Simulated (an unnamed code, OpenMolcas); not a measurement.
## How basis sets differ on C2H7AlO (SMILES [CH3][Al]([CH3])[OH])

C2H7AlO: 11 atoms, total charge 0, spin state singlet. As SMILES, `[CH3][Al]([CH3])[OH]`. Geometry: relaxed at PBE0-D4/def2-TZVP.

Quantity: the HOMO–LUMO gap, in eV. The values are calculated.

```json
{"level": "HF/ANO-R0 (sfX2C)", "kind": "Hartree–Fock", "program": "OpenMolcas", "value (eV)": "14.51"}
{"level": "HF/ANO-RCC-MB (DKH2)", "kind": "Hartree–Fock", "program": "OpenMolcas", "value (eV)": "14.34"}
{"level": "HF/STO-3G", "kind": "Hartree–Fock", "program": "unnamed code", "value (eV)": "17.93", "CPU time": "0.24 s"}
{"level": "HF/3-21G", "kind": "Hartree–Fock", "program": "OpenMolcas", "value (eV)": "13.61"}
{"level": "HF/ANO-S-VDZ (RICD fitting)", "kind": "Hartree–Fock", "program": "OpenMolcas", "value (eV)": "12.51"}
{"level": "HF/cc-pVDZ", "kind": "Hartree–Fock", "program": "OpenMolcas", "value (eV)": "13.55"}
```

The values span 12.51 to 17.93 eV. A Hartree–Fock LUMO above zero doesn't converge with the basis: it sinks as sets grow more diffuse. Orbital gaps aren't excitation energies. CPU times are rough (shared hosts).

Hardware for the timed runs behind this: one thread of various AMD EPYC, Arm Neoverse and Intel Xeon processors. The machines were shared with other jobs. The unnamed code was a development build.
